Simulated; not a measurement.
Correlation energies from several functionals, in hartree. Species: Cs4+ [Kr] 4d10 5s2 5p3; Ga3+ [Ar] 3d10; Kr34+ [He]; Ga+ [Ar] 3d10 4s2. All-electron calculation, non-relativistic Kohn-Sham, PBE, spin-polarised, spherical densities, point nucleus. Program: a radial shooting solver on a logarithmic mesh with Libxc functionals. Every spin shell is full or empty, so the densities are truly spherical. Functionals are evaluated on that one density, not self-consistently.

functional     Cs4+     Ga3+      Kr34+      Ga+
PW92        -5.0575  -2.6247   -0.27728  -2.7139
VWN5        -5.0799  -2.6373   -0.27802  -2.7267
PZ          -5.0545  -2.6205   -0.27857  -2.7101
Wigner      -2.6850  -1.5079   -0.11185  -1.5957
Chachiyo    -4.9929  -2.5864   -0.27613  -2.6731
PBEsol      -3.1782  -1.5834  -0.063039  -1.6411
P86         -3.1892  -1.5686   -0.20965  -1.6283
PW91        -3.0426  -1.5068  -0.072923  -1.5554
AM05        -4.7222  -2.4223   -0.24157  -2.5003
OP (B88)    -2.5666  -1.3566  -0.082649  -1.4037
revTPSS     -2.8399  -1.4081  -0.051016  -1.4585
r2SCAN      -2.8241  -1.3917  -0.045547  -1.4596

Cost: 4 timed runs behind this took 0.08 to 0.28 s of wall time each, on one thread (processor not recorded).
